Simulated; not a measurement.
Someone proposes this structure and relaxes it. Ti(OH)4, ligands placed rigidly round Ti1: tetrahedral.

```xyz
9

Ti     0.0746    -0.0574    -0.0311
O      0.0746    -0.0574     1.6921
H     -0.2649     0.4067     2.4592
O      1.7029    -0.0574    -0.6068
H      2.2932     0.6820    -0.7803
O     -0.7463     1.3645    -0.6116
H     -1.2672     1.3921    -1.4205
O     -0.7457    -1.4782    -0.6111
H     -1.1211    -2.1949    -0.0900
```
Charge 0, spin multiplicity 3.

Level of theory: PBE0/def2-TZVP, unrestricted as run.

After 23 energy evaluations the energy has fallen by 280.4 kJ/mol and the intended bonds are there, in a shape that is four-coordinate with largest angles of 124° and 115°. The end point (C1): minimum.

Final geometry:
```xyz
9

Ti    -0.1324    -0.2789     0.2289
O      0.1420    -0.0092     1.9865
H      0.2363     0.3451     2.8654
O      1.4054     0.3462    -0.9211
H      1.8561     1.1527    -0.6457
O     -0.4526     1.3908    -0.8574
H     -0.5294     1.2705    -1.8112
O     -1.0335    -1.6915    -0.4472
H     -1.4918    -2.5256    -0.3983
```

At the end point <S²> = 2.01. The multiplicity was held at 3; other spin states were not compared, but Ti(OH)4 is a d0 compound with a closed-shell singlet ground state, so this triplet is an excited state, with an electron moved from oxygen to titanium. Its minimum is far from tetrahedral: two Ti–O bonds are long and their oxygens are drawn close together. Bonds are judged by distance (1.2 times the sum of covalent radii, 1.32 for bridging hydrogen, 1.5 where pieces are held stiffly; atoms across a flat four-ring of two O, N, S or halogen bridges, and doubly bridged s-block atoms, are not joined).

The first relaxation and Hessian took roughly 21 core-minutes.
